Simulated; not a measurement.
Species: Ge3+. Configuration: [Ar] 3d10 4s1 (the NIST ground configuration). Method: Dirac Kohn-Sham, SOGGA, spin-unpolarised, spherical densities, point nucleus; computed with a radial shooting solver on a logarithmic mesh with Libxc functionals.

Spin-orbit splittings of the eigenvalues, e(l+1/2) - e(l-1/2), with zeta = 2 splitting/(2l+1) and mean radii in bohr:

| shell | occ. | splitting (eV) | zeta (eV) | <r> j=l-1/2 | <r> j=l+1/2 |
|---|---|---|---|---|---|
| 2p | 6 | 31.84 | 21.23 | 0.1813 | 0.1849 |
| 3p | 6 | 4.279 | 2.853 | 0.6396 | 0.6502 |
| 3d | 10 | 0.5925 | 0.2370 | 0.7218 | 0.7266 |
| 4p | 0 | 0.3858 | 0.2572 | 2.132 | 2.158 |
| 4d | 0 | 0.03782 | 0.01513 | 3.089 | 3.097 |

Run time: the run behind this took 0.15 s of wall time on one thread (processor not recorded).
